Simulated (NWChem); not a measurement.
```csv
,SMILES,formula,geometry optimised at
A,F[C@@H]1[C@H](F)[C@H]1Cl,C3H3ClF2,B3LYP/6-31G* (spherical d)
B,BrBr,Br2,PBE0/def2-SVP
C,C(F)(C(Cl)=C)F,C3H3ClF2,B3LYP/6-31G* (spherical d)
D,F[C@@H]1C[C@@]1(F)Cl,C3H3ClF2,B3LYP/6-31G* (spherical d)
```

Task: Rank by dipole moment, lowest first, as NWChem gives it at LDA (Slater exchange, VWN5)/def2-TZVP. Flexible species stand in one conformer each, which need not be the lowest.

Result: B (0.00 D), A (1.22 D), C (1.61 D), D (2.22 D)
